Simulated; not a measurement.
The numbers below are computed, except where a source is named.
Species: Pa72+. Configuration: [Ar] 3d1.

Code: a radial shooting solver on a logarithmic mesh with Libxc functionals. Model: non-relativistic Kohn-Sham, TPSS, spin-polarised, spherical densities, point nucleus; open shells are filled with parallel spins first (spin-orbit coupling, left out, can overturn this in heavy ions); meta-GGA in the generalised Kohn-Sham scheme; relativity is left out, which matters for an element this heavy.

Energy parts (eV):
| part | energy |
|---|---|
| total | -516618.01 |
| kinetic | 516592.05 |
| electron-nucleus | -1078136.01 |
| Hartree | 50623.26 |
| exchange-correlation | -5697.30 |

Orbitals (lengths in bohr, moments of r in powers of bohr; r(max) is where P^2 peaks; r(90%) holds 90 % of the orbital's charge):
1s up: occ. 1; eigenvalue (eV) -104131.1; r(max) 0.01103; <1/r> 90.46; <r> 0.01661; r(90%) 0.0295
1s down: occ. 1; eigenvalue (eV) -104131.1; r(max) 0.01103; <1/r> 90.46; <r> 0.01661; r(90%) 0.0295
2s up: occ. 1; eigenvalue (eV) -22692.81; r(max) 0.05944; <1/r> 21.64; <r> 0.06894; r(90%) 0.105
2s down: occ. 1; eigenvalue (eV) -22684.25; r(max) 0.05943; <1/r> 21.65; <r> 0.06892; r(90%) 0.105
2p up: occ. 3; eigenvalue (eV) -22186.85; r(max) 0.04602; <1/r> 21.63; <r> 0.05815; r(90%) 0.0935
2p down: occ. 3; eigenvalue (eV) -22180.55; r(max) 0.04601; <1/r> 21.63; <r> 0.05813; r(90%) 0.0935
3s up: occ. 1; eigenvalue (eV) -9210.075; r(max) 0.1550; <1/r> 9.094; <r> 0.1626; r(90%) 0.235
3s down: occ. 1; eigenvalue (eV) -9202.793; r(max) 0.1551; <1/r> 9.086; <r> 0.1627; r(90%) 0.235
3p up: occ. 3; eigenvalue (eV) -9003.863; r(max) 0.1447; <1/r> 9.047; <r> 0.1531; r(90%) 0.226
3p down: occ. 3; eigenvalue (eV) -8995.274; r(max) 0.1447; <1/r> 9.039; <r> 0.1532; r(90%) 0.226
3d up: occ. 1; eigenvalue (eV) -8676.920; r(max) 0.1114; <1/r> 8.950; <r> 0.1313; r(90%) 0.199
3d down: occ. 0; eigenvalue (eV) -8664.990; r(max) 0.1115; <1/r> 8.945; <r> 0.1314; r(90%) 0.199

The highest occupied level is 3d up at -8676.9 eV. The spin density at the nucleus is -4.22 e/bohr^3 (1s -0.51, 2s -17.79, 3s 14.08). For comparison, the ionisation energy in NIST's Atomic Spectra Database is 8960 eV (theoretical). In exact Kohn-Sham theory the highest level is minus the ionisation energy, but local and semilocal functionals leave it too shallow, through self-interaction and a potential that decays too fast; potentials with the right tail come closer. Summed over all electrons, <r^2> = 0.2783 bohr^2, which gives a Langevin (diamagnetic) susceptibility term of -0.22 x 10^-6 cm^3/mol. Virial ratio -V/T = 2.00005. The electron density at the nucleus is 5.427e+05 e/bohr^3.

Time and hardware: the run behind this needed 0.13 s of wall time on one thread (processor not recorded).
